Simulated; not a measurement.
Program: an electronic-structure code.

The input (input.yaml):

```yaml
crystal:
  periodic: [false, false, false]
  atoms:
    - { symbol: Si, position_ang: [-2.09886, 1.197619, 0.542788] }
    - { symbol: Sn, position_ang: [0.249957, 0.855016, -0.462446] }
    - { symbol: C, position_ang: [1.34429, -0.853562, 0.600799] }
    - { symbol: Si, position_ang: [1.198327, -1.365424, -1.193493] }
    - { symbol: H, position_ang: [-2.952526, 1.999286, -0.382347] }
    - { symbol: H, position_ang: [-2.026449, 1.901639, 1.857382] }
    - { symbol: H, position_ang: [-2.724574, -0.142861, 0.740003] }
    - { symbol: H, position_ang: [1.291208, 2.223359, -0.456117] }
    - { symbol: H, position_ang: [0.748418, -1.400613, 1.342393] }
    - { symbol: H, position_ang: [2.337105, -0.589505, 0.986396] }
    - { symbol: H, position_ang: [0.271764, -2.481812, -1.525126] }
    - { symbol: H, position_ang: [2.438239, -1.398442, -2.016132] }
magnetization:
  spin_polarized: true
  initial_magnetization: 1
basis:
  gaussian: { orbitals: def2-SVP }
hamiltonian:
  xc: b3lyp
neb:
  order_check: false
  images: 7
  f_tol: 0.5
  max_iterations: 8
  final_atoms:
    - { symbol: Si, position_ang: [-2.055264, 1.23418917, 0.59980839] }
    - { symbol: Sn, position_ang: [0.35226274, 0.91197825, -0.26345088] }
    - { symbol: C, position_ang: [1.22026452, -1.05721729, 0.52443938] }
    - { symbol: Si, position_ang: [1.21457805, -1.19987246, -1.34124124] }
    - { symbol: H, position_ang: [-2.78444374, -0.05965584, 0.44837101] }
    - { symbol: H, position_ang: [-2.76484736, 2.28500904, -0.1876618] }
    - { symbol: H, position_ang: [-2.05846092, 1.63124074, 2.03932058] }
    - { symbol: H, position_ang: [1.4739931, 2.16161048, 0.10508795] }
    - { symbol: H, position_ang: [0.51629675, -1.68095603, 1.09050011] }
    - { symbol: H, position_ang: [2.18674604, -0.9607739, 1.03576113] }
    - { symbol: H, position_ang: [0.25163032, -2.14611247, -1.96833192] }
    - { symbol: H, position_ang: [2.5241435, -1.17473969, -2.0485027] }
  initial_path:
    images:
      - { positions_ang: [[-2.09886, 1.197619, 0.542788], [0.249957, 0.855016, -0.462446], [1.34429, -0.853562, 0.600799], [1.198327, -1.365424, -1.193493], [-2.952526, 1.999286, -0.382347], [-2.026449, 1.901639, 1.857382], [-2.724574, -0.142861, 0.740003], [1.291208, 2.223359, -0.456117], [0.748418, -1.400613, 1.342393], [2.337105, -0.589505, 0.986396], [0.271764, -2.481812, -1.525126], [2.438239, -1.398442, -2.016132]] }
      - { positions_ang: [[-2.05894875, 1.16470965, 0.53971956], [0.2824296, 0.88311467, -0.42380397], [1.31224946, -0.84107121, 0.57239765], [1.18084073, -1.35504177, -1.20321914], [-2.93687498, 1.80859924, -0.45193268], [-2.05786649, 1.97937886, 1.74592261], [-2.61899869, -0.14913495, 0.85222712], [1.35851504, 2.23568875, -0.33459012], [0.70687655, -1.38604094, 1.31881913], [2.32966383, -0.61594254, 0.94852881], [0.1744444, -2.41056051, -1.51332697], [2.40456827, -1.36899926, -2.01664199]] }
      - { positions_ang: [[-2.0190375, 1.13180031, 0.53665113], [0.3149022, 0.91121334, -0.38516195], [1.28020893, -0.82858042, 0.5439963], [1.16335446, -1.34465954, -1.21294529], [-2.92122395, 1.61791248, -0.52151835], [-2.08928398, 2.05711873, 1.63446323], [-2.51342337, -0.1554089, 0.96445124], [1.42582209, 2.24801849, -0.21306324], [0.66533511, -1.37146888, 1.29524526], [2.32222266, -0.64238007, 0.91066162], [0.0771248, -2.33930901, -1.50152794], [2.37089754, -1.33955651, -2.01715199]] }
      - { positions_ang: [[-1.97912625, 1.09889096, 0.53358269], [0.3473748, 0.93931201, -0.34651992], [1.24816839, -0.81608963, 0.51559494], [1.14586819, -1.33427731, -1.22267143], [-2.90557293, 1.42722572, -0.59110403], [-2.12070146, 2.13485859, 1.52300384], [-2.40784806, -0.16168285, 1.07667536], [1.49312913, 2.26034824, -0.09153636], [0.62379366, -1.35689682, 1.27167138], [2.31478149, -0.66881761, 0.87279442], [-0.0201948, -2.26805752, -1.48972891], [2.33722682, -1.31011377, -2.01766198]] }
      - { positions_ang: [[-1.939215, 1.06598162, 0.53051425], [0.3798474, 0.96741068, -0.3078779], [1.21612786, -0.80359884, 0.48719359], [1.12838192, -1.32389508, -1.23239757], [-2.8899219, 1.23653896, -0.66068971], [-2.15211895, 2.21259845, 1.41154446], [-2.30227274, -0.1679568, 1.18889948], [1.56043618, 2.27267798, 0.02999051], [0.58225222, -1.34232476, 1.24809751], [2.30734033, -0.69525515, 0.83492723], [-0.1175144, -2.19680603, -1.47792988], [2.30355609, -1.28067103, -2.01817197]] }
      - { positions_ang: [[-1.96822725, 1.10803351, 0.54783779], [0.37295123, 0.95355257, -0.29677114], [1.21716202, -0.86700345, 0.49650504], [1.14993095, -1.29288943, -1.25960849], [-2.86355236, 0.91249026, -0.38342453], [-2.30530105, 2.2307011, 1.01174289], [-2.24131979, 0.28184258, 1.40150475], [1.53882541, 2.24491111, 0.04876487], [0.56576335, -1.42698258, 1.20869816], [2.27719175, -0.76163483, 0.88513571], [-0.02522822, -2.18413264, -1.60053039], [2.35870294, -1.25418819, -2.02575465]] }
      - { positions_ang: [[-1.9972395, 1.15008539, 0.56516132], [0.36605507, 0.93969446, -0.28566439], [1.21819619, -0.93040806, 0.50581649], [1.17147999, -1.26188377, -1.28681941], [-2.83718282, 0.58844156, -0.10615935], [-2.45848316, 2.24880375, 0.61194133], [-2.18036683, 0.73164197, 1.61411003], [1.51721464, 2.21714423, 0.06753923], [0.54927449, -1.51164039, 1.16929881], [2.24704318, -0.82801452, 0.93534418], [0.06705796, -2.17145925, -1.7231309], [2.41384979, -1.22770536, -2.03333734]] }
      - { positions_ang: [[-2.02625175, 1.19213728, 0.58248486], [0.3591589, 0.92583635, -0.27455764], [1.21923035, -0.99381268, 0.51512793], [1.19302902, -1.23087811, -1.31403032], [-2.81081328, 0.26439286, 0.17110583], [-2.61166526, 2.26690639, 0.21213977], [-2.11941387, 1.18144135, 1.8267153], [1.49560387, 2.18937736, 0.08631359], [0.53278562, -1.59629821, 1.12989946], [2.21689461, -0.89439421, 0.98555265], [0.15934414, -2.15878586, -1.84573141], [2.46899665, -1.20122253, -2.04092002]] }
      - { positions_ang: [[-2.055264, 1.23418917, 0.59980839], [0.35226274, 0.91197825, -0.26345088], [1.22026452, -1.05721729, 0.52443938], [1.21457805, -1.19987246, -1.34124124], [-2.78444374, -0.05965584, 0.44837101], [-2.76484736, 2.28500904, -0.1876618], [-2.05846092, 1.63124074, 2.03932058], [1.4739931, 2.16161048, 0.10508795], [0.51629675, -1.68095603, 1.09050011], [2.18674604, -0.9607739, 1.03576113], [0.25163032, -2.14611247, -1.96833192], [2.5241435, -1.17473969, -2.0485027]] }
```

Launched with:

```bash
$ dft run input.yaml --threads 2 --pin off --max-ram 3072MiB --backend cpu --events-out ev --progress --plain --runs-dir out
```

Task: Does this input run?

Result: The program refused the input.

```
Error: a molecule whose nuclei and cores have a total charge of 64 cannot have a net charge of 0 together with 1 unpaired electrons
```

Run time: the B3LYP/def2-SVP path search behind this (12 atoms in its input) lasted 0.04 s of wall time on 2 threads of Intel Xeon Platinum 8259CL (Skylake/Cascade Lake), with a peak memory of 0.052 GiB. The host was shared with other jobs. The program was a development build.
